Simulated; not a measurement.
Species: the holmium ion Ho8+. Configuration: [Kr] 4d10 4f8 5s1 5p4 (not the ground configuration). Calculated with a radial shooting solver on a logarithmic mesh with Libxc functionals: non-relativistic Kohn-Sham, PBE, spin-polarised, spherical densities, point nucleus; open shells are filled with parallel spins first (spin-orbit coupling, left out, can overturn this in heavy ions); relativity is left out, which matters for an element this heavy.

Normalised radial functions P(r) = r R(r), r in bohr:

```
   r/bohr * 5s up, o 4f down (the largest magnitude, 1.23, reaches the edge; | marks zero, & curves that meet)
 0.002935                             o *
 0.003362                             o *
 0.003852                             o *
 0.004413                             o  *
 0.005056                             o  *
 0.005793                             o  *
  0.00669                             o  *
 0.007665                             o   *
 0.008781                             o   *
  0.01006                             o   *
  0.01153                             o   *
  0.01321                             o   *
  0.01513                             o   *
  0.01733                             o  *
  0.01986                             o  *
  0.02275                             o *
  0.02607                             o*
   0.0301                             &
  0.03449                           * o
  0.03951                          *  o
  0.04527                         *   o
  0.05186                       *     o
  0.05942                       *     |o
  0.06808                       *     |o
  0.07799                       *     |o
  0.08936                         *   | o
   0.1024                            *|  o
   0.1182                             | * o
   0.1355                             |    &
   0.1552                             |      o*
   0.1778                             |        &
   0.2037                             |        *  o
   0.2334                             |     *        o
   0.2674                             | *               o
   0.3063                         *   |                    o
   0.3509                    *        |                       o
   0.4021                *            |                         o
   0.4606                *            |                          o
    0.532                   *         |                          o
   0.6095                         *   |                         o
   0.6983                             |    *                  o
      0.8                             |            *       o
   0.9166                             |                 o *
     1.05                             |             o        *
    1.203                             |          o            *
    1.378                             |       o            *
    1.579                             |    o           *
    1.809                             |  o       *
    2.089                             | o    *
    2.394                             |o *
    2.743                             o *
    3.142                             o*
      3.6                             &
    4.124                             &
```

5s up: eigenvalue -159.57 eV, 4 radial nodes at r = 0.0289, 0.109, 0.279, 0.649 bohr, <r> = 1.22 bohr, 90 % of the charge inside 1.71 bohr. 4f down: eigenvalue -136.84 eV, 0 radial nodes, <r> = 0.670 bohr, 90 % of the charge inside 1.09 bohr.

The run behind this took 0.23 s (wall time) on one thread (processor not recorded).
